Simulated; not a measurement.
Reactions of `[CH3][AlH][C](=N)O`.

Computed with an electronic-structure code on PBE0-D4/def2-TZVP structures; ΔE is electronic, products minus reactants. CCSD(T)/CBS is the MP2 limit (def2-TZVPP, def2-QZVPP) plus CCSD(T) − MP2 in def2-TZVPP, frozen cores. This one scheme is used for every species, atoms too. DFT in def2-TZVPP. B3LYP here is the variant with VWN-RPA as its local correlation; programs differ in this. No spin–orbit coupling; open shells (•) take unrestricted orbitals. Spin–orbit coupling would lower the free atoms: a little for Al, C, O. For Br, Ga outer-core shells are correlated without core-valence functions, so the limit isn't a true one: a few kJ/mol of doubt a bond, and 10 to 20 or more in all where bonds break to atoms. Scalar relativity is left out up to krypton. One conformer a species, not always the lowest.

| reaction | ωB97X-V (kcal/mol) | B3LYP-D4 (kcal/mol) | CCSD/CBS(def2) (kcal/mol) | PBE-D4 (kcal/mol) | CCSD(T)/CBS(def2) (kcal/mol) |
| --- | --- | --- | --- | --- | --- |
| `[CH3][AlH][C](=N)O` → `[CH2]` (triplet) + `N=[C](O)[AlH2]` | 117.1 | 113.3 | 112.5 | 116.9 | 115.3 |
| `[CH3][AlH][C](=N)O` + H₂S → `N=C(O)S` + `[CH3][AlH2]` | 8.4 | 8.5 | 10.1 | 7.4 | 9.9 |
| `[CH3][AlH][C](=N)O` + `O[SiH3]` → `[CH3][AlH][O][SiH3]` + `N=CO` | -40.3 | -41.0 | -41.2 | -37.3 | -40.2 |
| `[CH3][AlH][C](=N)O` + H₂ → `[CH3][AlH][CH]=N` + H₂O | -1.2 | -1.2 | -5.6 | 1.2 | -4.2 |
| `[CH3][AlH][C](=N)O` → Al• + 2 C• + 6 H• + N• + O• | 965.6 | 963.9 | 945.2 | 987.8 | 962.3 |
| `[CH3][AlH][C](=N)O` + `[OH][Ga]([OH])[Br]` → `C[O][Ga]([OH])[Br]` + `N=[C](O)[AlH2]` | 23.9 | 23.7 | 25.4 | 25.0 | 25.6 |
| `[CH3][AlH][C](=N)O` + H₂S → `[CH3][AlH][SH]` + `N=CO` | -29.8 | -29.5 | -30.2 | -29.7 | -29.8 |

Largest T1 diagnostic: 0.018, for Al•.

Wall-clock times of runs on species here (2 to 11 atoms): PBE0-D4/def2-TZVPP single point (15 runs), 0.05 to 11 s each on 2 to 4 threads; PBE0-D4/def2-TZVP vibrational analysis (14 runs), 0.15 s to 9.2 min each on 2 to 4 threads, plus one NVIDIA H100 GPU for one of the runs. They ran on various AMD EPYC, Arm Neoverse and Intel Xeon processors (where recorded). Some hosts and some GPUs were shared, and the program was a development build.
